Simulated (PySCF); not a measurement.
# Spinor energies of Fr(50+) (francium, charge +50)

Start: [Kr] 4d1; 4d3/2 filled at m_j = +3/2. Calculated with PySCF 2.14 in an uncontracted even-tempered set (16 s from 7.4 bohr⁻², ratio 2.8; 14 p from 9.6 bohr⁻², ratio 2.8; 9 d from 9.6 bohr⁻², ratio 2.8; 3 f from 34 bohr⁻², ratio 3): generalised Hartree-Fock with the X2C-1e Hamiltonian and a Gaussian nucleus; one run each with spin-orbit coupling (SO) switched off, then screened by Boettger's factors.

```json
{"spinor shell": "1s1/2", "electrons": "2", "ε, spin-free (eV)": "-104366.5", "ε, screened SO (eV)": "-104309.3", "weight of nominal j (screened SO)": "1.000", "rms radius, screened SO (bohr)": "0.0166"}
{"spinor shell": "2s1/2", "electrons": "2", "ε, spin-free (eV)": "-21401.6", "ε, screened SO (eV)": "-21382.4", "weight of nominal j (screened SO)": "1.000", "rms radius, screened SO (bohr)": "0.0671"}
{"spinor shell": "2p1/2", "electrons": "2", "ε, spin-free (eV)": "-18531.9", "ε, screened SO (eV)": "-20659.5", "weight of nominal j (screened SO)": "1.000", "rms radius, screened SO (bohr)": "0.0565"}
{"spinor shell": "2p3/2", "electrons": "4", "ε, spin-free (eV)": "-18531.9", "ε, screened SO (eV)": "-17740.6", "weight of nominal j (screened SO)": "1.000", "rms radius, screened SO (bohr)": "0.0654"}
{"spinor shell": "3s1/2", "electrons": "2", "ε, spin-free (eV)": "-7230.8", "ε, screened SO (eV)": "-7223.7", "weight of nominal j (screened SO)": "1.000", "rms radius, screened SO (bohr)": "0.169"}
{"spinor shell": "3p1/2", "electrons": "2", "ε, spin-free (eV)": "-6402.3", "ε, screened SO (eV)": "-6904.1", "weight of nominal j (screened SO)": "1.000", "rms radius, screened SO (bohr)": "0.161"}
{"spinor shell": "3p3/2", "electrons": "4", "ε, spin-free (eV)": "-6402.3", "ε, screened SO (eV)": "-6209.0", "weight of nominal j (screened SO)": "1.000", "rms radius, screened SO (bohr)": "0.178"}
{"spinor shell": "3d3/2", "electrons": "4", "ε, spin-free (eV)": "-5626.6", "ε, screened SO (eV)": "-5711.4", "weight of nominal j (screened SO)": "1.000", "rms radius, screened SO (bohr)": "0.154"}
{"spinor shell": "3d5/2", "electrons": "6", "ε, spin-free (eV)": "-5626.6", "ε, screened SO (eV)": "-5564.0", "weight of nominal j (screened SO)": "1.000", "rms radius, screened SO (bohr)": "0.159"}
{"spinor shell": "4s1/2", "electrons": "2", "ε, spin-free (eV)": "-3340.6", "ε, screened SO (eV)": "-3337.9", "weight of nominal j (screened SO)": "1.000", "rms radius, screened SO (bohr)": "0.355"}
{"spinor shell": "4p1/2", "electrons": "2", "ε, spin-free (eV)": "-3036.1", "ε, screened SO (eV)": "-3201.2", "weight of nominal j (screened SO)": "1.000", "rms radius, screened SO (bohr)": "0.348"}
{"spinor shell": "4d3/2", "electrons": "1", "ε, spin-free (eV)": "-2749.1", "ε, screened SO (eV)": "-2776.4", "weight of nominal j (screened SO)": "1.000", "rms radius, screened SO (bohr)": "0.356"}
```

Question: Where does 4p3/2 lie, and what is the 4p spin-orbit splitting (screened SO)?

Answer: At -2971.6 eV, 229.62 eV above 4p1/2.

```json
{"quantity": "E (hartree)", "spin-free": "-22418.14334", "screened SO": "-22476.55646"}
{"quantity": "M_J", "spin-free": "3/2", "screened SO": "3/2"}
{"quantity": "⟨J²⟩", "spin-free": "4.210", "screened SO": "3.750"}
{"quantity": "⟨L²⟩", "spin-free": "6.001", "screened SO": "6.168"}
{"quantity": "⟨S²⟩", "spin-free": "0.750", "screened SO": "0.918"}
```

Each row is a mean over spinors that exchange with the open shell spreads, by up to 16.056 eV (4p1/2).

Breit and QED terms are absent; they matter most for the inner s and p1/2 levels.

Densities and radii are taken from the X2C orbitals without a picture-change correction, which distorts them close to the nucleus.

Without spin-orbit coupling the j labels of p, d and f shells carry no meaning; the spin-free column gives the mean over the occupied spinors of each nl shell, and its ⟨J²⟩ belongs to a mixture of degenerate components.
